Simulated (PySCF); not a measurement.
**Radial density of Cf⁶⁴⁺ (californium, charge +64)**

M06, [Ar] 3d10 4s2 4p4, high-spin 3P determinant. All numbers are calculated (PySCF 2.14, the spin-free X2C one-electron Hamiltonian (Gaussian nucleus), in an uncontracted even-tempered set (18 s from 10 bohr⁻², ratio 2.5; 14 p from 13 bohr⁻², ratio 2.5; 8 d from 23 bohr⁻², ratio 2.5; 4 f from 65 bohr⁻², ratio 2.7; 4 g from 97 bohr⁻², ratio 2.7)).

| r (bohr) | 4πr²ρ (e/bohr) | 4πr²(ρα − ρβ) |
| --- | --- | --- |
| 0.0108 | 137.7 | 0.7303 |
| 0.0181 | 128.6 | 1.8192 |
| 0.0304 | 182.7 | 2.1720 |
| 0.0512 | 166.6 | 0.0601 |
| 0.0861 | 153.4 | 3.3671 |
| 0.145 | 129.9 | 0.5002 |
| 0.244 | 42.52 | 8.8663 |
| 0.410 | 8.427 | 3.1392 |
| 0.690 | 0.02472 | 0.0078 |

Densities and radii are taken from the X2C orbitals without a picture-change correction, which distorts them close to the nucleus.

Spin-orbit coupling is strong in this species (close to jj coupling), so the high-spin LS determinant is a model state, not a physical level.

Cost: the PySCF run behind this needed 5.1 s (wall time) on 2 threads of Arm Neoverse V1. The host was shared, so the time is rough. Work shared with other runs, such as the integrals, isn't counted.
